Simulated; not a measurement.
Results of a calculation; reference values are marked as such.
Task: The table gives one normalised radial function P(r) = r R(r) of Ts in [Rn] 5f14 6d10 7s2 7p(up 3, down 2) (r in bohr). Level of theory: scalar-relativistic Kohn-Sham, PBE, spin-polarised, spherical densities, finite nucleus; Fermi nuclear charge, rms radius 6.13 fm (estimated from 0.836 A^(1/3) + 0.57 fm) (a radial shooting solver on a logarithmic mesh with Libxc functionals).

r         P
0.001533   0.0049
0.002458   0.0097
0.003973   0.0190
0.00637    0.0349
0.01029    0.0590
0.0165     0.0823
0.02667    0.0757
0.04276   -0.0015
0.0691    -0.1079
0.1108    -0.0367
0.179      0.1538
0.287     -0.0607
0.4638    -0.1577
0.7496     0.3002
1.202      0.0172
1.942     -0.6100
3.114     -0.5783
5.032     -0.2219
8.067     -0.0345

Which n and l does it have? It may be an empty orbital.

Result: n = 7, l = 1: the number of nodes gives n - l - 1 = 5, the rise at small r (about r^(l+1), flatter next to the nucleus through relativity) gives l, and the extent must fit the shell. The curve is that of 7p down; the table hardly tells the two spins apart. 7p down: eigenvalue -5.868 eV, 5 radial nodes at r = 0.0425, 0.120, 0.266, 0.549, 1.22 bohr, <r> = 2.87 bohr, 90 % of the charge inside 4.27 bohr.

Cost: the run behind this needed 0.37 s (wall time) on one thread of AMD EPYC 7R43. The host was shared with other jobs, which can slow a run.
